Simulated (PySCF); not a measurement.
Choosing a molecule for a target property.

Species are written as SMILES; each is one conformer at its optimised geometry, gas phase, non-relativistic unless stated. Electronic properties by PySCF.

Dipoles, sizes and rotational constants follow the conformer. The torsions of the flexible species, by atom-mapped SMILES:
- `[CH3:1][S:2][Si@@H:3]([SiH3:4])[NH:5][CH:6]1[CH2:7][CH2:8]1`: C1–S2–Si3–Si4 61°, S2–Si3–N5–C6 -168°, Si3–N5–C6–C7 180°
- `[CH2:1]=[CH:2][C@H:3]([SiH3:4])[CH2:5][SiH2:6][CH2:7][SiH3:8]`: C1–C2–C3–Si4 -105°, C2–C3–C5–Si6 58°, C3–C5–Si6–C7 175°, C5–Si6–C7–Si8 -61°
- `[CH3:1][CH2:2][CH2:3][Si@H:4]1[SiH2:5][C@@H:6]([CH3:7])[SiH2:8]1`: C1–C2–C3–Si4 62°, C2–C3–Si4–Si5 179°
- `[CH:1]#[C:2][C:3]#[C:4][CH2:5][Si@@H:6]([PH2:7])[CH2:8][O:9][CH3:10]`: C4–C5–Si6–P7 -149°, C5–Si6–C8–O9 -113°, Si6–C8–O9–C10 177°, H–P7–Si6–C5 -172°, H–P7–Si6–C5 -79°

Question: Wanted: HOMO energy above -7.1 eV (PBE0/pcSseg-1) and smallest rotational constant above 0.5 GHz (GFN2-xTB), at GFN2-xTB geometries. Which candidate meets both?
A. `CS[Si@@H]([SiH3])NC1CC1`
B. `C=C[C@H]([SiH3])C[SiH2]C[SiH3]`
C. `C#CC#CC[Si@@H](P)COC`
D. `CCC[Si@H]1[SiH2][C@@H](C)[SiH2]1`

Answer: A. Computed values:
```
                         species  HOMO energy  smallest rotational constant
CCC[Si@H]1[SiH2][C@@H](C)[SiH2]1     -7.35 eV                     0.590 GHz
  C=C[C@H]([SiH3])C[SiH2]C[SiH3]     -7.19 eV                     0.451 GHz
            C#CC#CC[Si@@H](P)COC     -6.99 eV                     0.361 GHz
         CS[Si@@H]([SiH3])NC1CC1     -6.32 eV                     0.523 GHz
```

Time and hardware: 4 timed runs behind this (PBE0/pcSseg-1 NMR shielding; inputs of 21 to 24 atoms) took 87 s to 2.4 min of wall time each, on one thread of Arm Neoverse N1 or Intel Xeon at 2.5 GHz. The hosts were shared, so the times are rough.
